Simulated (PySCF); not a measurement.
Isomers of C6H14SSi, mass 146.059 u with the commonest isotopes. Method used: PBE0/pcSseg-1 in PySCF (dipole) on a GFN2-xTB geometry, gas phase. One conformer each, none proved a minimum here; rigid rotors.

Task: Order these by radius of gyration √(Σ m r²/M), largest first.
A. `[CH3:1][CH:2]([CH3:3])[S:4][C@@H:5]1[CH2:6][Si@H:7]1[CH3:8]` with C1–C2–S4–C5 155°, C2–S4–C5–C6 -71°
B. `[CH3:1][CH2:2]/[CH:3]=[CH:4]\[SiH2:5][CH2:6][S:7][CH3:8]` with C1–C2–C3–C4 -124°, C3–C4–Si5–C6 -176°, C4–Si5–C6–S7 180°, Si5–C6–S7–C8 -179°
C. `[CH3:1][C@:2]1([SiH3:3])[CH2:4][CH2:5][CH2:6][S:7][CH2:8]1` with C1–C2–C4–C5 -64°, C2–C4–C5–C6 -60°, C4–C5–C6–S7 63°, C5–C6–S7–C8 -58°
D. `[CH2:1]=[C:2]([S:3][CH3:4])[Si:5]([CH3:6])([CH3:7])[CH3:8]` with C1–C2–S3–C4 2°
E. `[CH3:1][SiH:2]([CH3:3])[S:4][C:5]1([CH3:6])[CH2:7][CH2:8]1` with C1–Si2–S4–C5 -46°, Si2–S4–C5–C6 -66°
F. `[CH3:1]/[CH:2]=[CH:3]/[CH2:4][SiH2:5][S:6][CH2:7][CH3:8]` with C2–C3–C4–Si5 -108°, C3–C4–Si5–S6 173°, C4–Si5–S6–C7 -169°, Si5–S6–C7–C8 -76°
G. `[CH3:1][CH2:2][CH2:3][S:4][SiH:5]1[CH2:6][CH2:7][CH2:8]1` with C1–C2–C3–S4 61°, C2–C3–S4–Si5 66°, C3–S4–Si5–C6 52°, S4–Si5–C6–C7 126°, Si5–C6–C7–C8 -15°, C6–C7–C8–Si5 15°, S4–Si5–C8–C7 -127°

Result: B (2.963 Å), F (2.857 Å), A (2.480 Å), G (2.327 Å), D (2.240 Å), E (2.187 Å), C (2.098 Å).

Task: Order these by rotational constant C, smallest first.
A. `[CH3:1][CH2:2][CH2:3][S:4][SiH:5]1[CH2:6][CH2:7][CH2:8]1` with C1–C2–C3–S4 61°, C2–C3–S4–Si5 66°, C3–S4–Si5–C6 52°, S4–Si5–C6–C7 126°, Si5–C6–C7–C8 -15°, C6–C7–C8–Si5 15°, S4–Si5–C8–C7 -127°
B. `[CH3:1][CH:2]([CH3:3])[S:4][C@@H:5]1[CH2:6][Si@H:7]1[CH3:8]` with C1–C2–S4–C5 155°, C2–S4–C5–C6 -71°
C. `[CH2:1]=[C:2]([S:3][CH3:4])[Si:5]([CH3:6])([CH3:7])[CH3:8]` with C1–C2–S3–C4 2°
D. `[CH3:1][C@:2]1([SiH3:3])[CH2:4][CH2:5][CH2:6][S:7][CH2:8]1` with C1–C2–C4–C5 -64°, C2–C4–C5–C6 -60°, C4–C5–C6–S7 63°, C5–C6–S7–C8 -58°
E. `[CH2:1]=[CH:2][SiH2:3][C@H:4]([CH3:5])[S:6][CH2:7][CH3:8]` with C1–C2–Si3–C4 136°, C2–Si3–C4–C5 -175°, Si3–C4–S6–C7 -147°, C4–S6–C7–C8 80°
F. `[CH3:1][SiH:2]([CH3:3])[S:4][C:5]1([CH3:6])[CH2:7][CH2:8]1` with C1–Si2–S4–C5 -46°, Si2–S4–C5–C6 -66°
G. `[CH3:1]/[CH:2]=[CH:3]/[CH2:4][SiH2:5][S:6][CH2:7][CH3:8]` with C2–C3–C4–Si5 -108°, C3–C4–Si5–S6 173°, C4–Si5–S6–C7 -169°, Si5–S6–C7–C8 -76°
H. `[CH3:1][CH2:2]/[CH:3]=[CH:4]\[SiH2:5][CH2:6][S:7][CH3:8]` with C1–C2–C3–C4 -124°, C3–C4–Si5–C6 -176°, C4–Si5–C6–S7 180°, Si5–C6–S7–C8 -179°

Result: H (400.2 MHz), G (437.1 MHz), B (601.3 MHz), E (674.6 MHz), A (693.4 MHz), C (779.8 MHz), F (817.6 MHz), D (886.8 MHz).

Task: Order these by rotational constant B, largest first.
A. `[CH3:1][SiH:2]([CH3:3])[S:4][C:5]1([CH3:6])[CH2:7][CH2:8]1` with C1–Si2–S4–C5 -46°, Si2–S4–C5–C6 -66°
B. `[CH3:1]/[CH:2]=[CH:3]/[CH2:4][SiH2:5][S:6][CH2:7][CH3:8]` with C2–C3–C4–Si5 -108°, C3–C4–Si5–S6 173°, C4–Si5–S6–C7 -169°, Si5–S6–C7–C8 -76°
C. `[CH3:1][CH2:2][CH2:3][S:4][SiH:5]1[CH2:6][CH2:7][CH2:8]1` with C1–C2–C3–S4 61°, C2–C3–S4–Si5 66°, C3–S4–Si5–C6 52°, S4–Si5–C6–C7 126°, Si5–C6–C7–C8 -15°, C6–C7–C8–Si5 15°, S4–Si5–C8–C7 -127°
D. `[CH3:1][CH:2]([CH3:3])[S:4][C@@H:5]1[CH2:6][Si@H:7]1[CH3:8]` with C1–C2–S4–C5 155°, C2–S4–C5–C6 -71°
E. `[CH3:1][C@:2]1([SiH3:3])[CH2:4][CH2:5][CH2:6][S:7][CH2:8]1` with C1–C2–C4–C5 -64°, C2–C4–C5–C6 -60°, C4–C5–C6–S7 63°, C5–C6–S7–C8 -58°
F. `[CH3:1][CH2:2]/[CH:3]=[CH:4]\[SiH2:5][CH2:6][S:7][CH3:8]` with C1–C2–C3–C4 -124°, C3–C4–Si5–C6 -176°, C4–Si5–C6–S7 180°, Si5–C6–S7–C8 -179°

Result: E (1001 MHz), A (888.3 MHz), C (740.4 MHz), D (619.4 MHz), B (455.7 MHz), F (418.1 MHz).

```json
{"SMILES": "CC(C)S[C@@H]1C[Si@H]1C", "point group": "C1", "Ia (u·Å²)": "140.41", "Ib (u·Å²)": "815.97", "Ic (u·Å²)": "840.42", "κ": "-0.99", "μa (D)": "1.16", "μb (D)": "1.17", "μc (D)": "1.11"}
{"SMILES": "C/C=C/C[SiH2]SCC", "point group": "C1", "Ia (u·Å²)": "118.57", "Ib (u·Å²)": "1109.04", "Ic (u·Å²)": "1156.10", "κ": "-0.99", "μa (D)": "0.42", "μb (D)": "1.35", "μc (D)": "0.31"}
{"SMILES": "CC/C=C\\[SiH2]CSC", "point group": "C1", "Ia (u·Å²)": "93.20", "Ib (u·Å²)": "1208.77", "Ic (u·Å²)": "1262.91", "κ": "-0.99", "μa (D)": "0.89", "μb (D)": "1.80", "μc (D)": "0.22"}
{"SMILES": "C[SiH](C)SC1(C)CC1", "point group": "C1", "Ia (u·Å²)": "209.66", "Ib (u·Å²)": "568.96", "Ic (u·Å²)": "618.12", "κ": "-0.91", "μa (D)": "0.08", "μb (D)": "1.74", "μc (D)": "0.14"}
{"SMILES": "CCCS[SiH]1CCC1", "point group": "C1", "Ia (u·Å²)": "170.68", "Ib (u·Å²)": "682.53", "Ic (u·Å²)": "728.88", "κ": "-0.96", "μa (D)": "0.05", "μb (D)": "1.66", "μc (D)": "0.21"}
{"SMILES": "C[C@]1([SiH3])CCCSC1", "point group": "C1", "Ia (u·Å²)": "211.57", "Ib (u·Å²)": "504.91", "Ic (u·Å²)": "569.88", "κ": "-0.85", "μa (D)": "0.56", "μb (D)": "1.43", "μc (D)": "0.31"}
{"SMILES": "C=C[SiH2][C@H](C)SCC", "point group": "C1", "Ia (u·Å²)": "291.35", "Ib (u·Å²)": "568.97", "Ic (u·Å²)": "749.13", "κ": "-0.60", "μa (D)": "0.47", "μb (D)": "0.51", "μc (D)": "1.72"}
{"SMILES": "C=C(SC)[Si](C)(C)C", "point group": "near Cs", "Ia (u·Å²)": "237.60", "Ib (u·Å²)": "579.84", "Ic (u·Å²)": "648.06", "κ": "-0.86", "μa (D)": "0.37", "μb (D)": "0.84", "μc (D)": "0.04"}
```

Cost: 8 timed runs behind this (PBE0/pcSseg-1 NMR shielding; inputs of 22 atoms) took 45 s to 2.5 min of wall time each (median 81 s), on one thread of various Arm Neoverse and Intel Xeon processors. The hosts were shared with other jobs.
